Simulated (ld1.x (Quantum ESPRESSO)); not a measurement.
## Building the PAW potential for Lr (PBE, fully relativistic).

ld1.x (Quantum ESPRESSO) 7.5 input, shortened:

```
&input
   title='Lr', zed=103., rel=2, dft='PBE', iswitch=3,
   config='[Rn] 5f14 6d0 7s0 7p0', rel_dist='average'
 /
 &inputp
   pseudotype=3, lpaw=.true., tm=.true., lloc=-1, rcloc=2.10,
   nlcc=.false.,
   which_augfun='PSQ', rmatch_augfun_nc=.true.
 /
6
6S  1  0   2.00   0.00  1.50  1.55  0.0
7S  2  0   0.00   0.00  1.50  1.55  0.0
6P  2  1   6.00   0.00  2.10  2.35  0.0
7P  3  1   0.00   0.00  2.10  2.35  0.0
6D  3  2   0.00   0.00  2.40  2.80  0.0
6D  3  2   0.00   1.40  2.40  2.80  0.0
 &test
   configts(1)='6s2 6p6 6d0 7s0 7p0'
 /
```

Open shells are filled in proportion to 2j + 1 (rel_dist='average').

Poles of the logarithmic derivatives, all-electron (AE) and pseudo (PS). s: poles at -7.1, -0.4 (AE) and -7.1, -0.4 (PS) Ry. p1/2: poles at -5.1, 0.7 (AE) and -5.1, 0.4, 3.3 (PS) Ry. p3/2: poles at -3.7, 1.8 (AE) and -3.7, 1.9 (PS) Ry. d3/2: poles at -1.3, 4.0 (AE) and -1.3, 3.7 (PS) Ry. d5/2: poles at -1.1, 4.3 (AE) and -1.1, 3.9 (PS) Ry. Test radius 3.03 bohr.

* Configuration tests: 4 of 7 tests not solved or not reliable; not counted: 6s2 6p6 6d1 7s1 7p0 (pseudo-atom not self-consistent, printed error -1.3 eV); 6s2 6p5 6d1 7s2 7p0 (pseudo-atom not self-consistent, printed error +272 meV); 6s2 6p6 6d1 7s2 7p0 (pseudo-atom not self-consistent, printed error +223 meV); 1 more
* Density cutoff estimated by the generator: 155 Ry

The ghost test of this file was not conclusive.

The run behind this took 12 s of wall time on one thread (processor not recorded).
